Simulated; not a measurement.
Born–Oppenheimer molecular dynamics of FGaH₄S (7 atoms, charge 0, multiplicity 1). It starts at the highest image of a converged band, a first-order saddle point between two minima.

Level of theory: RKS B3LYP-D4/def2-SVP.

```json
{"ensemble": "NVE (velocity Verlet)", "time step": "0.5 fs", "steps asked": "200", "starting velocities drawn for": "300 K", "seed": "11098"}
```

Frames 5 fs apart, positions in Å, forces in eV/Å.

Velocities at 0 fs (Å/ps):

```
Ga -3.52 -1.63 0.06
F 5.03 2.42 -0.99
H -13.32 4.29 -5.71
H -4.44 13.45 -0.53
H 8.57 -5.45 9.49
S 5.17 1.09 0.03
H -6.76 19.93 10.47
```

```xyz
7
Properties=species:S:1:pos:R:3:forces:R:3 time_fs=0 energy_less_start_eV=0.000 T=300
Ga -0.895 -0.346 -0.199 0.01 -0.01 0.01
F 0.724 -1.379 0.251 0.00 0.01 -0.02
H -1.338 -0.775 -1.628 -0.01 -0.01 -0.01
H -1.660 -0.088 1.133 -0.01 0.01 0.01
H 1.255 -0.295 0.003 0.00 0.00 0.01
S 0.989 1.223 -0.420 0.01 0.00 0.02
H 0.926 1.660 0.860 0.00 0.01 -0.01
7
Properties=species:S:1:pos:R:3:forces:R:3 time_fs=5 energy_less_start_eV=0.030 T=254
Ga -0.912 -0.354 -0.199 0.22 0.33 -0.18
F 0.749 -1.367 0.245 -0.08 -0.03 0.02
H -1.399 -0.754 -1.642 0.14 -0.04 0.25
H -1.679 -0.026 1.127 0.09 -0.13 -0.05
H 1.287 -0.320 0.050 -0.21 0.03 -0.04
S 1.015 1.229 -0.418 -0.21 0.08 0.53
H 0.896 1.738 0.857 0.06 -0.25 -0.52
7
Properties=species:S:1:pos:R:3:forces:R:3 time_fs=10 energy_less_start_eV=0.071 T=191
Ga -0.929 -0.361 -0.199 0.58 0.69 0.00
F 0.773 -1.355 0.241 -0.23 -0.20 0.10
H -1.431 -0.746 -1.610 0.06 -0.20 -0.11
H -1.680 0.009 1.113 0.05 -0.16 0.10
H 1.276 -0.339 0.086 -0.10 0.03 -0.06
S 1.039 1.235 -0.414 -0.28 -0.45 -0.83
H 0.874 1.779 0.781 -0.09 0.28 0.80
7
Properties=species:S:1:pos:R:3:forces:R:3 time_fs=15 energy_less_start_eV=0.105 T=137
Ga -0.944 -0.366 -0.200 0.75 0.80 -0.03
F 0.793 -1.346 0.237 -0.42 -0.45 0.16
H -1.447 -0.784 -1.597 0.06 -0.20 -0.14
H -1.669 0.006 1.121 0.01 -0.15 0.14
H 1.246 -0.350 0.109 0.18 0.08 -0.04
S 1.060 1.239 -0.413 -0.73 0.34 0.53
H 0.843 1.849 0.812 0.14 -0.41 -0.63
7
Properties=species:S:1:pos:R:3:forces:R:3 time_fs=20 energy_less_start_eV=0.115 T=122
Ga -0.956 -0.367 -0.200 0.82 0.55 -0.21
F 0.809 -1.342 0.236 -0.46 -0.36 0.16
H -1.446 -0.866 -1.608 0.15 0.02 0.25
H -1.652 -0.032 1.158 0.05 -0.12 -0.06
H 1.252 -0.344 0.123 0.15 -0.01 -0.04
S 1.077 1.244 -0.410 -0.67 -0.20 -0.53
H 0.835 1.851 0.757 -0.04 0.12 0.43
7
Properties=species:S:1:pos:R:3:forces:R:3 time_fs=25 energy_less_start_eV=0.128 T=102
Ga -0.965 -0.367 -0.202 1.19 0.35 0.06
F 0.819 -1.343 0.236 -0.32 -0.07 0.12
H -1.413 -0.947 -1.574 0.02 0.07 0.02
H -1.627 -0.098 1.186 -0.01 0.00 -0.08
H 1.287 -0.343 0.126 -0.13 -0.19 -0.04
S 1.088 1.248 -0.410 -0.81 -0.08 -0.13
H 0.825 1.863 0.767 0.06 -0.08 0.05
7
Properties=species:S:1:pos:R:3:forces:R:3 time_fs=30 energy_less_start_eV=0.154 T=63
Ga -0.970 -0.366 -0.203 1.41 0.39 0.20
F 0.825 -1.345 0.238 -0.18 -0.19 0.14
H -1.376 -1.014 -1.537 -0.11 0.04 -0.26
H -1.605 -0.163 1.197 -0.12 0.11 0.03
H 1.298 -0.383 0.121 -0.14 -0.17 -0.01
S 1.094 1.252 -0.412 -1.03 0.13 0.33
H 0.826 1.858 0.795 0.16 -0.30 -0.42
7
Properties=species:S:1:pos:R:3:forces:R:3 time_fs=35 energy_less_start_eV=0.167 T=42
Ga -0.970 -0.363 -0.203 1.20 0.37 -0.09
F 0.829 -1.350 0.242 -0.33 -0.92 0.25
H -1.359 -1.064 -1.546 -0.03 0.23 0.07
H -1.609 -0.206 1.209 -0.09 0.11 -0.07
H 1.285 -0.450 0.111 0.26 0.36 -0.05
S 1.091 1.256 -0.412 -0.92 -0.47 -0.89
H 0.856 1.805 0.769 -0.11 0.31 0.78
7
Properties=species:S:1:pos:R:3:forces:R:3 time_fs=40 energy_less_start_eV=0.137 T=88
Ga -0.966 -0.359 -0.204 1.21 0.28 0.02
F 0.829 -1.365 0.249 -0.07 -0.30 0.12
H -1.351 -1.063 -1.548 -0.03 0.25 0.06
H -1.632 -0.221 1.205 -0.03 0.13 -0.14
H 1.314 -0.457 0.092 -0.12 -0.05 0.01
S 1.082 1.257 -0.416 -1.11 0.02 0.62
H 0.875 1.788 0.849 0.14 -0.33 -0.69
7
Properties=species:S:1:pos:R:3:forces:R:3 time_fs=45 energy_less_start_eV=0.083 T=171
Ga -0.958 -0.354 -0.204 1.26 0.43 0.18
F 0.827 -1.385 0.257 0.04 0.11 0.01
H -1.351 -1.008 -1.542 -0.07 0.05 -0.27
H -1.663 -0.207 1.172 -0.03 0.12 0.03
H 1.321 -0.466 0.074 -0.30 -0.28 0.04
S 1.065 1.258 -0.418 -0.86 -0.57 -0.41
H 0.918 1.721 0.829 -0.04 0.14 0.40
7
Properties=species:S:1:pos:R:3:forces:R:3 time_fs=50 energy_less_start_eV=0.025 T=262
Ga -0.946 -0.348 -0.204 0.84 0.66 -0.16
F 0.826 -1.404 0.266 -0.32 -0.60 0.14
H -1.364 -0.935 -1.586 0.05 0.04 0.02
H -1.700 -0.166 1.143 0.04 0.00 0.06
H 1.276 -0.523 0.063 0.31 0.30 -0.06
S 1.040 1.255 -0.422 -0.89 -0.41 0.05
H 0.958 1.671 0.867 -0.03 0.01 -0.05
7
Properties=species:S:1:pos:R:3:forces:R:3 time_fs=55 energy_less_start_eV=-0.011 T=318
Ga -0.931 -0.339 -0.205 0.54 0.66 -0.25
F 0.821 -1.429 0.276 -0.12 -0.01 -0.04
H -1.365 -0.853 -1.628 0.13 0.02 0.24
H -1.727 -0.125 1.126 0.14 -0.10 -0.04
H 1.281 -0.535 0.043 0.04 -0.11 0.05
S 1.010 1.249 -0.425 -0.69 -0.35 0.58
H 0.989 1.627 0.899 -0.04 -0.11 -0.54
```

Of the whole run (100 fs, mean temperature of the second half 357 K): The conserved energy stayed within 0.06 meV per atom of its start (net change 0.0087 meV per atom), so the integration is sound. A run of 0.1 ps of so small a system gives no equilibrium averages. The orbitals stay closed-shell, which can raise the energy where a bond breaks towards radicals; this wasn't checked here.

Run time: 6 min on 2 threads of Intel(R) Xeon(R) Platinum 8259CL CPU @ 2.50GHz (Skylake/Cascade Lake) (shared host), peak memory 0.19 GiB.
